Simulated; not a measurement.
A set of 12 reactions (group exchange), with CCSD(T)/CBS values in kJ/mol:

| reaction | ΔE |
| --- | --- |
| `O[SiH2]C[SiH2]O` + `O[SiH2]F` → `O[SiH2]C[SiH](O)F` + `O[SiH3]` | -6.7 |
| `CB(O)[SiH3]` + `CC(C)C#N` → `CB(C)[SiH3]` + `CC(O)C#N` | 187.9 |
| `[SiH3][CH2][GaH][SH]` + `[GaH2][GeH3]` → `[SiH3][GeH2][GaH2]` + `[CH3][GaH][SH]` | -17.8 |
| `[CH3][GeH2][Se]C` + `[SiH3]S` → `C[Se][SiH2]S` + `[CH3][GeH3]` | -10.6 |
| `B[O][Ga]([Cl])[O][SiH3]` + `CN[SiH3]` → `BCN[SiH3]` + `[OH][Ga]([Cl])[O][SiH3]` | 130.5 |
| `[CH3][GeH]([CH3])[C]#N` + `C#C` → `C#[C][GeH]([CH3])[CH3]` + `C#N` | 12.6 |
| `C[Si](C)(F)[SeH]` + `CC(C)(F)F` → `C[Si](C)(C)F` + `CC(F)(F)[SeH]` | 99.9 |
| `NC([SiH3])[SiH2]O` + `OC(F)F` → `O[SiH2]C(O)(F)F` + `NC[SiH3]` | 27.9 |
| `[NH2][SnH3]` + `C=C(O)O` → `OC(O)=[CH][SnH3]` + NH₃ | -10.2 |
| `CC[SiH2][SeH]` + `C=C=C` → `C=C=C[SeH]` + `CC[SiH3]` | 113.4 |
| `C[Si](C)(F)[SeH]` + BH₃ → `B[Si](C)(C)F` + H₂Se | 95.2 |
| `N=CC(N)BF` + `[SH][GeH3]` → `N=[CH][GeH2][SH]` + `NCBF` | -1.5 |

Isolated molecules relaxed with PBE0-D4/def2-TZVP; ΔE leaves out vibrations. CCSD(T)/CBS adds triple-zeta CCSD(T) − MP2 to the extrapolated MP2 energy (def2 sets, frozen cores). This one scheme is used for every species. Functionals use def2-TZVPP. B3LYP here is the variant with VWN-RPA as its local correlation; programs differ in this. Elements past krypton have def2 core potentials. For Ga, Ge, Se, Sn outer-core shells are correlated without core-valence functions, which leaves a few kJ/mol of doubt a bond. Scalar relativity is left out up to krypton. One conformer a species, not always the lowest.

Task: Give the mean, mean absolute and largest difference (level minus CCSD(T)/CBS, kJ/mol) for: r2SCAN-D4, PBE0-D4, B3LYP-D4, B2PLYP, PBE, r2SCAN, HF/def2-TZVPP, MP2/def2-TZVPP, SCS-MP2/def2-TZVPP, CCSD/def2-TZVPP, CCSD(T)/def2-TZVPP, SCS-MP2/def2-QZVPP, HF/CBS(def2), MP2/CBS(def2). (An estimate is asked.)

Result: the program gave:
| level | mean | mean absolute | largest |
| --- | --- | --- | --- |
| r2SCAN-D4 | -1.5 | 3.1 | -5.6 |
| PBE0-D4 | -1.8 | 3.1 | -6.3 |
| B3LYP-D4 | -1.3 | 3.5 | -6.8 |
| B2PLYP | -0.5 | 3.1 | -8.0 |
| PBE | -5.1 | 6.4 | -14.9 |
| r2SCAN | -1.7 | 3.4 | -5.5 |
| HF/def2-TZVPP | 4.5 | 6.1 | 18.3 |
| MP2/def2-TZVPP | 1.6 | 3.8 | 8.6 |
| SCS-MP2/def2-TZVPP | 1.3 | 3.7 | -10.0 |
| CCSD/def2-TZVPP | 0.2 | 2.4 | -6.1 |
| CCSD(T)/def2-TZVPP | -0.3 | 2.6 | -7.6 |
| SCS-MP2/def2-QZVPP | 1.5 | 2.8 | -6.1 |
| HF/CBS(def2) | 4.7 | 6.3 | 18.7 |
| MP2/CBS(def2) | 1.9 | 3.0 | 12.9 |

The largest T1 diagnostic in the set is 0.014, for `C#N` (customary mark 0.02).

CCSD(T)/CBS is a level of theory with its own doubt, and the functionals carry their triple-zeta basis error, so these figures describe this set and don't rank the functionals.

Wall times of runs on species here (3 to 14 atoms): PBE0-D4/def2-TZVPP single point (47 runs), 0.3 to 12 s each on 2 to 4 threads, plus one NVIDIA H100 GPU for 5 of the runs; r2SCAN-D4/def2-TZVPP single point (47 runs), 0.6 to 14 s each on 2 to 4 threads, plus one NVIDIA H100 GPU for 5 of the runs; PBE0-D4/def2-TZVP relaxation (47 runs), 1.3 to 80 s each on 2 to 4 threads, plus one NVIDIA H100 GPU for 7 of the runs; PBE0-D4/def2-TZVP vibrational analysis (35 runs), 3.5 s to 7.1 min each on 2 to 4 threads, plus one NVIDIA H100 GPU for 3 of the runs. They ran on various AMD EPYC, Arm Neoverse and Intel Xeon processors (where recorded). Some hosts and some GPUs were shared with other jobs. The program was a development build.
